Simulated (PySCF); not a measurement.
How methods differ on the ionisation energy of Th⁴⁹⁺

Th⁴⁹⁺ [Kr] 4d5 (6S) → Th⁵⁰⁺ [Kr] 4d4 (5D), as a difference of total energies. Computed with PySCF 2.14 in an even-tempered Gaussian basis (18 s from 6.1 bohr⁻², ratio 2.5; 14 p from 8 bohr⁻², ratio 2.5; 8 d from 8 bohr⁻², ratio 2.5; 4 f from 36 bohr⁻², ratio 2.7; 3 g from 54 bohr⁻², ratio 2.7), with the spin-free X2C one-electron Hamiltonian (Gaussian nucleus). Correlated levels: outer shells: [Ar] 3d10 frozen; virtual orbitals above 40 to 60 times the deepest correlated orbital energy dropped. The calculations carry no spin-orbit coupling.

```json
{"method": "UHF", "ionisation energy (eV)": "2771.2"}
{"method": "LDA", "ionisation energy (eV)": "2770.5"}
{"method": "PBE", "ionisation energy (eV)": "2770.6"}
{"method": "r2SCAN", "ionisation energy (eV)": "2772.0"}
{"method": "SCS-MP2 (outer shells)", "ionisation energy (eV)": "2770.8"}
```

Estimate what PBE0 gives.

2771.2 eV, closest to UHF among the rows shown.

Estimate what MP2 (outer shells) gives.

2771.1 eV, closest to UHF among the rows shown.

Spin-orbit coupling is strong in these open shells (close to jj coupling). The scalar numbers leave it out and a first-order estimate fails, so it can dominate the gap to the real levels.

Breit and QED terms and the two-electron picture change are absent.

For comparison: 2737 ± 4 eV (theoretical estimate listed by NIST; NIST Atomic Spectra Database, ionization energies).
